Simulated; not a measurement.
The numbers below are computed, except where a source is named.
Mo IV, configuration [Ar] 3d10 4s1.5 4p6 4d3 5s0.5 (fractional occupations, a model configuration). Level of theory: Dirac Kohn-Sham, BLYP, spin-unpolarised, spherical densities, finite nucleus; open shells fill j = l - 1/2 first; Fermi nuclear charge, rms radius 4.4091 fm (a radial shooting solver on a logarithmic mesh with Libxc functionals).

Normalised radial functions P(r) = r R(r) (large component), r in bohr:

r	4p1/2	4d3/2
0.003759	0.0074	0.0000
0.004974	0.0115	0.0001
0.006634	0.0183	0.0002
0.008849	0.0290	0.0004
0.01171	0.0453	0.0009
0.01562	0.0707	0.0019
0.02083	0.1081	0.0041
0.02778	0.1600	0.0088
0.03675	0.2235	0.0177
0.04902	0.2939	0.0353
0.06538	0.3477	0.0673
0.08651	0.3471	0.1188
0.1154	0.2461	0.1971
0.1539	0.0182	0.2954
0.2036	-0.2808	0.3843
0.2716	-0.5229	0.4178
0.3622	-0.5014	0.3300
0.4793	-0.1353	0.0962
0.6392	0.4577	-0.2610
0.8526	0.9393	-0.6218
1.128	1.0336	-0.8349
1.505	0.7583	-0.8236
2.007	0.3761	-0.6190
2.655	0.1251	-0.3559
3.541	0.0236	-0.1418
4.723	0.0022	-0.0352
6.249	0.0001	-0.0049
8.335	0.0000	-0.0003

4p1/2: eigenvalue -74.690 eV, 2 radial nodes at r = 0.157, 0.514 bohr, <r> = 1.18 bohr, 90 % of the charge inside 1.74 bohr. 4d3/2: eigenvalue -35.302 eV, 1 radial node at r = 0.521 bohr, <r> = 1.57 bohr, 90 % of the charge inside 2.41 bohr.

Timing: the calculation behind this took 0.15 s (wall time) on one thread (processor not recorded).
